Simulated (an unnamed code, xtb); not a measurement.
C2H2ClFNa: 3 structures ranked

3 gas-phase structures of C2H2ClFNa, found in a search over its isomers (lower ones may exist). Each was relaxed with GFN2-xTB:

A. a doublet given by its coordinates
B. a doublet given by its coordinates
C. `FC[C]([Na])Cl`, a doublet

A (Å):

```xyz
7

C    -0.9275    0.0145    0.5077
C    -1.0302   -1.2481    0.2415
Cl    1.6133   -2.7855    1.2316
F     0.2559    0.6175    0.8343
Na    1.0039   -0.7297    2.1202
H    -1.9652   -1.6981   -0.0369
H    -0.1421   -1.9135    0.2593
```

Close contacts (Å): C1–C2 1.29, C1–F4 1.37, C1–Na5 2.62, C2–Na5 2.82, Cl3–Na5 2.32, F4–Na5 2.01, C2–H6 1.07, C2–H7 1.11.

B (Å):

```xyz
7

C    -0.0647    0.7455   -0.5909
C    -0.0830    2.0430   -0.6523
Cl   -0.0378    3.1659    0.5728
F    -1.1049    0.1215    2.1742
Na   -1.7857    1.5819    1.4257
H    -0.0649    0.1396   -1.4814
H    -0.0208    0.2012    0.3612
```

Close contacts (Å): C1–C2 1.30, C1–Na5 2.78, C2–Cl3 1.66, C2–Na5 2.73, Cl3–Na5 2.51, F4–Na5 1.78, C1–H6 1.08, C1–H7 1.10.

**Question.** Estimate their order in r2SCAN-D4/def2-SVP energy at these geometries, lowest first.

**Answer.** Calculated order at r2SCAN-D4/def2-SVP: A (0.0), B (18.6), C (23.3) kcal/mol.

Energies above the lowest of each column, in kcal/mol:

```tsv
structure	GFN2-xTB	HF/STO-3G	r2SCAN-D4/def2-SVP
A	9.3	0.0	0.0
B	0.0	109.9	18.6
C	22.9	48.0	23.3
```

r2SCAN-D4/def2-SVP puts A lowest; GFN2-xTB picks B. Some further structures that were screened fall inside this span and aren't listed. Flexible structures stand in one conformer each, not always the lowest. No reliable frequencies are at hand for these structures. Open shells are spin-unrestricted, some with notable spin contamination.

Programs: unnamed code, xtb 6.7.1.

Wall-clock times with 7 atoms in the input: unnamed code (10 runs), 0.28 s to 2.4 min each. They ran on one thread of Arm Neoverse V2. The hosts were shared with other jobs. The unnamed code was a development build.
